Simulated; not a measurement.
The numbers below are computed, except where a source is named.
Ds I, configuration [Rn] 5f14 6d9 7s1 (a chosen configuration; the ground configuration is not known).

Code: a radial shooting solver on a logarithmic mesh with Libxc functionals. Model: Dirac Kohn-Sham, PBEsol, spin-unpolarised, spherical densities, finite nucleus; open shells fill j = l - 1/2 first; Fermi nuclear charge, rms radius 6.05 fm (estimated from 0.836 A^(1/3) + 0.57 fm).

Energy parts (eV):
| part | energy |
|---|---|
| total | -1225920.61 |
| kinetic | 1714348.58 |
| electron-nucleus | -3362674.23 |
| Hartree | 440564.08 |
| exchange-correlation | -18159.04 |

Orbitals (lengths in bohr, moments of r in powers of bohr; <r^-3> diverges for s and p1/2; r(max) is where P^2 peaks; r(90%) holds 90 % of the orbital's charge):
orbital  occ.  eigenvalue (eV)  r(90%)      <r^2>  <r^-3>    r(max)
1s1/2       2        -182135.6  0.0193  0.0001504       -  0.005547
2s1/2       2        -36668.08  0.0673   0.002142       -   0.03589
2p1/2       2        -35713.71  0.0569   0.001389       -   0.02368
2p3/2       4        -25934.49  0.0743   0.002537   69060   0.03534
3s1/2       2        -9764.800   0.164    0.01412       -    0.1031
3p1/2       2        -9295.699   0.156    0.01234       -   0.09385
3p3/2       4        -6942.024   0.188    0.01831   18600    0.1165
3d3/2       4        -6200.598   0.167    0.01343    3367   0.08816
3d5/2       6        -5788.825   0.175    0.01495    2277   0.09375
4s1/2       2        -2751.530   0.340    0.06360       -    0.2283
4p1/2       2        -2522.679   0.338    0.06177       -    0.2225
4p3/2       4        -1857.308   0.397    0.08604    5402    0.2641
4d3/2       4        -1499.019   0.394    0.08194   953.5    0.2501
4d5/2       6        -1389.403   0.409    0.08892   621.7    0.2609
4f5/2       6        -918.4587   0.393    0.07672   168.1    0.2138
4f7/2       8        -886.4633   0.400    0.07979   152.8    0.2184
5s1/2       2        -693.9283   0.663     0.2480       -    0.4560
5p1/2       2        -592.6565   0.680     0.2580       -    0.4606
5p3/2       4        -404.9927   0.799     0.3572    1515    0.5397
5d3/2       4        -257.0229   0.865     0.4077   239.4    0.5597
5d5/2       6        -230.1740   0.903     0.4439   152.6    0.5825
5f5/2       6         -57.6964    1.13     0.6491   29.24    0.6350
5f7/2       8         -52.3369    1.16     0.6828   26.01    0.6480
6s1/2       2        -116.9598    1.38      1.067       -    0.9143
6p1/2       2         -81.7575    1.50      1.240       -    0.9641
6p3/2       4         -45.2207    1.87      1.897   271.7     1.165
6d3/2       4          -7.2467    2.84      3.997   23.00     1.444
6d5/2       5          -4.8415    3.19      4.946   12.88     1.545
7s1/2       1          -8.0247    3.91      8.000       -     2.231

The highest occupied level is 6d5/2 at -4.842 eV. Summed over all electrons, <r^2> = 79.86 bohr^2, which gives a Langevin (diamagnetic) susceptibility term of -63.2 x 10^-6 cm^3/mol.

Timing: the run behind this took 0.28 s (wall time) on one thread (processor not recorded).
